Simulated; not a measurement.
The numbers below are computed, except where a source is named.
Numerical settings for neutral mendelevium, [Rn] 5f13 7s2. Code: a radial shooting solver on a logarithmic mesh with Libxc functionals. Model: Dirac Kohn-Sham, PBE, spin-unpolarised, spherical densities, finite nucleus; open shells are shared between the two j in proportion to 2j + 1; Fermi nuclear charge, rms radius 5.89 fm (estimated from 0.836 A^(1/3) + 0.57 fm). The defaults (mesh step 0.008 in ln r, mesh end at 40 bohr or more with all orbitals vanishing there, Anderson mixing 0.5 over 9 steps, residual threshold near 1e-9 with the energy settled to 1e-9 hartree or 1e-11 of itself, here a cap of 50 iterations) give E = -35811.143 hartree and 7s1/2 at -4.095 eV in 16 iterations. Run on one thread of a shared host, so times are rough (Arm Neoverse V2): 0.2 s of CPU time, 0.2 s wall, 16 iterations on 2440 mesh points. Changes against that run (0 stands for a change within the tolerance of the run):

setting                     iterations         converged  E (mhartree)  e(7s1/2) (meV)  CPU (s)
mesh step in ln r 0.02              16               yes       +0.0035               0     0.09
mesh step in ln r 0.005             16               yes             0               0      0.3
mesh step in ln r 0.003             17               yes             0               0     0.52
mesh end (bohr) 1                   14  level above zero     +4.79e+05       +1.84e+06     0.13
mesh end (bohr) 2                   13  level above zero     +2.32e+04       +1.89e+05     0.13
residual threshold 0.01             10               yes             0           -1.95     0.15
residual threshold 1e-05            12               yes             0         -0.0446     0.17
mixing 0.05                         50                no     +2.02e+03       -3.55e+04     0.81
linear mixing, mixing 0.5           50                no             0               0      0.5
linear mixing, mixing 0.05          50                no         +8.96            -203     0.56
mixing history 2                    25               yes             0               0     0.27
iteration cap 3                      3                no          +162            -519     0.06

Settled on a wrong energy, with an occupied level pushed above zero by the early mesh end: mesh end (bohr) 1 (+479 hartree); mesh end (bohr) 2 (+23.2 hartree). Apart from these: no run marked as converged misses the energy by more than 1 mhartree. A mesh that ends early acts as a hard wall.
